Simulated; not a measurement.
Start from `C=N[BH][AlH][NH2]` and change one atom or group to get `C=NBF`.

PBE0-D4/def2-TZVP geometries, multiplicity 1. Each molecule was computed in one conformer, which needn't be the lowest.

| property | `C=N[BH][AlH][NH2]` |
| --- | --- |
| LUMO energy (ωB97M-V/def2-TZVPP) / eV | 0.55 |
| HOMO energy (ωB97M-V/def2-TZVPP) / eV | -8.83 |
| HOMO energy (PBE0/def2-TZVPP) / eV | -6.83 |
| HOMO–LUMO gap (PBE0/def2-TZVPP) / eV | 5.62 |
| HOMO–LUMO gap (ωB97M-V/def2-TZVPP) / eV | 9.38 |
| HOMO–LUMO gap (B3LYP/def2-TZVPP) / eV | 5.27 |

**Question.** What does the change do to each property? (Best estimate.)

**Answer.** The program gave:
```tsv
property	`C=NBF`	shift
LUMO energy (ωB97M-V/def2-TZVPP) / eV	0.92	0.37
HOMO energy (ωB97M-V/def2-TZVPP) / eV	-10.08	-1.25
HOMO energy (PBE0/def2-TZVPP) / eV	-7.78	-0.95
HOMO–LUMO gap (PBE0/def2-TZVPP) / eV	6.46	0.84
HOMO–LUMO gap (ωB97M-V/def2-TZVPP) / eV	11.00	1.62
HOMO–LUMO gap (B3LYP/def2-TZVPP) / eV	5.98	0.71
```

With PBE0 the HOMO falls by 0.95 eV and the LUMO falls by 0.11 eV, so the gap widens by about 0.84 eV. PBE moves the HOMO by -0.63 eV and ωB97M-V by -1.25 eV. The zero-point energy changes by -79.4 kJ/mol with -12 modes.

B3LYP here is the variant with VWN-RPA as its local correlation; programs differ in this.

Positive LUMOs are unbound, so they and the gaps depend on the basis.

Wall-clock times of runs on species here (7 to 11 atoms): PBE0-D4/def2-TZVPP single point (2 runs), 2.1 to 2.2 s each; B97M-V/def2-TZVPP single point (2 runs), 7 to 7.5 s each; PBE0-D4/def2-TZVP relaxation (2 runs), 33 to 57 s each; PBE0-D4/def2-TZVP vibrational analysis (2 runs), 64 s to 1.9 min each. They ran on 2 to 4 threads of Arm Neoverse V1 (where recorded). Some hosts were shared, and the program was a development build.
